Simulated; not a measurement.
An input meant for MoCp(CO)2(NS) (C7H5MoNO2S) (charge 0, triplet).

```yaml
crystal:
  periodic: [false, false, false]
  atoms:
    - {symbol: Mo, position_ang: [-0.028061, -0.051165, -0.715019]}
    - {symbol: C, position_ang: [0.686987, -1.015417, 1.347432]}
    - {symbol: C, position_ang: [-0.746280, -0.970667, 1.332496]}
    - {symbol: C, position_ang: [-1.154996, 0.402786, 1.319888]}
    - {symbol: C, position_ang: [0.036525, 1.210725, 1.334991]}
    - {symbol: C, position_ang: [1.162247, 0.339318, 1.346621]}
    - {symbol: H, position_ang: [1.309239, -1.917858, 1.374408]}
    - {symbol: H, position_ang: [-1.415462, -1.840312, 1.329922]}
    - {symbol: H, position_ang: [-2.186644, 0.773872, 1.335923]}
    - {symbol: H, position_ang: [0.069566, 2.307363, 1.336110]}
    - {symbol: H, position_ang: [2.215141, 0.648110, 1.353065]}
    - {symbol: C, position_ang: [1.638938, 0.054204, -1.783775]}
    - {symbol: O, position_ang: [2.643217, 0.098794, -2.373828]}
    - {symbol: C, position_ang: [-0.789887, 1.437021, -1.776857]}
    - {symbol: O, position_ang: [-1.268556, 2.325200, -2.360968]}
    - {symbol: N, position_ang: [-0.751072, -1.318581, -1.797384]}
    - {symbol: S, position_ang: [-1.420911, -2.483382, -2.603045]}
basis:
  gaussian: {orbitals: def2-SVPD, final_grid: {core_spheres: 1, valence_spheres: 1, degree: 3}}
magnetization: {spin_polarized: true, initial_magnetization: 2}
hamiltonian: {xc: {name: PBE}}
scf: {omitted_lower_state_checks: [starts]}
output: {forces: true}
```

```sh
$ dft run in.yaml --threads 2 --pin off --events-out ev --progress --plain --max-ram 22528MiB --backend cuda --devices 0, --max-vram 18GiB
```

Shortened log:

```
Functional definition: PBE
2624 factors; their error is unknown
mean field evaluation 1: about -25558.9454 eV, gradient 7.3e1 eV
mean field evaluation 2: about -25235.7383 eV, gradient 2.4e2 eV
mean field evaluation 4: about -25557.4804 eV, gradient 7.1e1 eV
mean field evaluation 8: about -25585.5784 eV, gradient 2.9e0 eV
mean field evaluation 16: about -25669.8969 eV, gradient 1.7e0 eV
mean field evaluation 32: about -25889.2617 eV, gradient 7.1e-1 eV
a density is far from that of the atoms, so the factors are made again for it
3761 factors; integrals over basis functions are off by at most 5.8e-4 eV
mean field evaluation 64: about -25716.9091 eV, gradient 4.8e1 eV
mean field -25882.35353680 eV, -951.1589487881 hartree, gradient 1.8e-5 eV, S^2 6.117044; 0 other end points of the search recorded, 0 dependent functions left out
reference -25882.35353804 eV, -951.1589488337 hartree; 51, 49 occupied and 256, 258 virtual orbitals, 3761 factors
Total energy: -25882.35353804 eV, -951.1589488337 hartree
Atom 0 at    -0.028061    -0.051165    -0.715019 Å, force   -32.469911   -39.408114    55.458793 eV/Å
Atom 1 at     0.686987    -1.015417     1.347432 Å, force    -5.681664    21.097207    -5.886528 eV/Å
Atom 2 at    -0.746280    -0.970667     1.332496 Å, force    34.876734    23.809674    66.253287 eV/Å
Atom 3 at    -1.154996     0.402786     1.319888 Å, force    -6.483050     9.459902   -59.588890 eV/Å
Atom 4 at     0.036525     1.210725     1.334991 Å, force    22.150178  -103.926745     9.870550 eV/Å
Atom 5 at     1.162247     0.339318     1.346621 Å, force  -122.046143    25.689755    45.641036 eV/Å
Atom 6 at     1.309239    -1.917858     1.374408 Å, force    -2.343935    11.325347    -4.459609 eV/Å
Atom 7 at    -1.415462    -1.840312     1.329922 Å, force     8.430975     7.753380     6.883842 eV/Å
Atom 8 at    -2.186644     0.773872     1.335923 Å, force     7.617388     0.549529     0.537464 eV/Å
Atom 9 at     0.069566     2.307363     1.336110 Å, force     7.497237     1.499600   -12.421522 eV/Å
Atom 10 at     2.215141     0.648110     1.353065 Å, force    41.372385   -42.397115   -64.102009 eV/Å
Atom 11 at     1.638938     0.054204    -1.783775 Å, force    90.187259    12.171162   -57.007294 eV/Å
Atom 12 at     2.643217     0.098794    -2.373828 Å, force   -38.483798    10.552350    41.298063 eV/Å
Atom 13 at    -0.789887     1.437021    -1.776857 Å, force   -47.934391    84.904032   -74.197179 eV/Å
Atom 14 at    -1.268556     2.325200    -2.360968 Å, force    21.924416   -31.379771    39.097654 eV/Å
Atom 15 at    -0.751072    -1.318581    -1.797384 Å, force    -3.003861   -12.934437    -8.527725 eV/Å
Atom 16 at    -1.420911    -2.483382    -2.603045 Å, force    24.390180    21.234243    21.150066 eV/Å
Dipole moment:    -2.033580    -1.658529    -3.044350 e Å
Checks for a lower state left out: starts
```

Something in this input is off. What?

The integration grid is far too coarse. The calculation finished and met its thresholds. The result belongs to that input, not to the species as meant. The charge 0 triplet is spin-contaminated (final ⟨S²⟩ up to 6.12, 2.00 for a pure state).

Timing: the run behind this (17 atoms in its input) took 27 s on one NVIDIA H100 GPU, with 2 threads of AMD EPYC 7R13. The host and GPU were shared, so the time is rough. The program was a development build.
